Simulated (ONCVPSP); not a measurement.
## Scattering properties, ONCV potential for Lr (Z = 103)

| Quantity | Value |
| --- | --- |
| Element | lawrencium |
| Generator | ONCVPSP 4.0.1 |
| Type | optimised norm-conserving Vanderbilt (ONCV) |
| Functional | PBE |
| Relativity | scalar-relativistic |
| Frozen core | [Xe] 4f14 5d10 5f14 |
| Valence charge | 11 |
| Reference configuration | 6s2 6p6 6d1 7s2 |
| Partial waves | 6s+7s: rc 2.25 bohr, ncon 4, nbas 8, qcut 6.2 1/bohr, 2 projectors; 6p: rc 2.25 bohr, ncon 3, nbas 7, qcut 6.5 1/bohr, local; 6d: rc 3.40 bohr, ncon 4, nbas 8, qcut 5 1/bohr, 2 projectors, debl 3.9 Ha |
| Local potential | the p channel |
| Core correction | polynomial model core, fcfact 0.55 |

The phase is arctan(r·R′/R) of the radial function R(r), unwrapped; energies in Ha, scanned from -4 to 5 Ha. A pole is an energy at which the radial function vanishes at the test radius. The pseudo phase is shifted by a multiple of π to meet the all-electron one at the reference energy, and phase errors are pseudo minus all-electron; the curves can meet again beyond the range given. Levels narrower than the energy grid can be missing from the lists of poles.

```json
{"channel": "s", "radius (bohr)": "2.28", "reference energy (Ha)": "-0.19", "poles, all-electron": "-2.53, 2.65", "poles, pseudo": "-2.53, 2.42", "unbroken range about the reference energy with phases within 0.05 rad": "below 3.1", "phase error 1 Ha above the reference energy (rad)": "-0.005"}
{"channel": "p", "radius (bohr)": "2.28", "reference energy (Ha)": "-1.09", "poles, all-electron": "-0.77, 4.39", "poles, pseudo": "-0.78, 3.14", "unbroken range about the reference energy with phases within 0.05 rad": "below 0.0", "phase error 1 Ha above the reference energy (rad)": "-0.041"}
{"channel": "d", "radius (bohr)": "3.44", "reference energy (Ha)": "-0.05", "poles, all-electron": "0.18, 2.08", "poles, pseudo": "0.18, 2.08", "unbroken range about the reference energy with phases within 0.05 rad": "the whole range", "phase error 1 Ha above the reference energy (rad)": "-0.001"}
```

Phases in the s channel:

| E (Ha) | all-electron | pseudo |
| --- | --- | --- |
| -3.98 | 1.345 | 1.345 |
| -3.50 | 1.307 | 1.306 |
| -3.02 | 1.195 | 1.194 |
| -2.54 | -1.560 | -1.560 |
| -2.06 | -1.796 | -1.796 |
| -1.58 | -1.890 | -1.891 |
| -1.10 | -2.017 | -2.018 |
| -0.62 | -2.281 | -2.281 |
| -0.14 | -3.023 | -3.023 |
| 0.34 | -4.003 | -4.006 |
| 0.82 | -4.380 | -4.385 |
| 1.30 | -4.534 | -4.542 |
| 1.78 | -4.619 | -4.630 |
| 2.26 | -4.676 | -4.694 |
| 2.74 | -4.721 | -4.752 |
| 3.22 | -4.762 | -4.822 |
| 3.70 | -4.806 | -4.960 |
| 4.18 | -4.863 | -5.727 |
| 4.66 | -4.954 | -7.486 |

The ONCVPSP run behind this needed 6.3 s (wall time) on one thread (processor not recorded).
